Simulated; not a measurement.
The same redistribution along the group F, Cl, Br.

Program: an electronic-structure code. Geometries: PBE0-D4/def2-TZVP. ΔE: electronic, gas phase. CCSD(T)/CBS is the MP2 limit (def2-TZVPP, def2-QZVPP) plus CCSD(T) − MP2 in def2-TZVPP, frozen cores. Functionals use def2-TZVPP. For Br, Ga outer-core shells are correlated without core-valence functions, which leaves a few kJ/mol of doubt a bond. Scalar relativity is left out up to krypton. Each species was taken in one conformer, which may not be the lowest.

```tsv
reaction	LDA (SPW92) (kJ/mol)	PBE0-D4 (kJ/mol)	MP2/CBS(def2) (kJ/mol)	CCSD(T)/CBS(def2) (kJ/mol)
`[CH3][Al]([F])[SH]` + `O=[C](S)[GaH2]` → `[F][Al]([SH])[SH]` + `C[C](=O)[GaH2]`	-76	-80	-84	-85
`[CH3][Al]([SH])[Cl]` + `O=[C](S)[GaH2]` → `[SH][Al]([SH])[Cl]` + `C[C](=O)[GaH2]`	-76	-80	-84	-85
`[CH3][Al]([SH])[Br]` + `O=[C](S)[GaH2]` → `[SH][Al]([SH])[Br]` + `C[C](=O)[GaH2]`	-75	-79	-84	-85
```

Largest T1 diagnostic: 0.017, for `C[C](=O)[GaH2]`.

Wall times of runs on species here: PBE0-D4/def2-TZVP vibrational analysis (8 runs), 40 s to 2.6 min each. They ran on 2 to 4 threads of Arm Neoverse V1 or Arm Neoverse V2 (where recorded). Some shared hosts; development build.
